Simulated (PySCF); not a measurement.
H2Be (SMILES [BeH2]), singlet, at a GFN2-xTB geometry (such geometries of metal compounds can be far from the true shape).

The PySCF input:
```python
from pyscf import gto, scf, dft

mol = gto.M(
    atom='''
Be    0.00000000    0.00000000    0.00000000
H     0.00000000    0.00000000    1.27939097
H    -0.00000000   -0.00000000   -1.27939097
''',
    basis='def2-svp',
    verbose=3,
)

mf = dft.RKS(mol)
mf.xc = 'camb3lyp'
mf.kernel()
mf.analyze()
```

Q: What does this run give for the dipole moment, total energy, nuclear repulsion energy?

A: 
The dipole moment comes out as 0.00 D and the total energy is -15.873381 Ha. The nuclear repulsion energy is 3.5157 Eh.
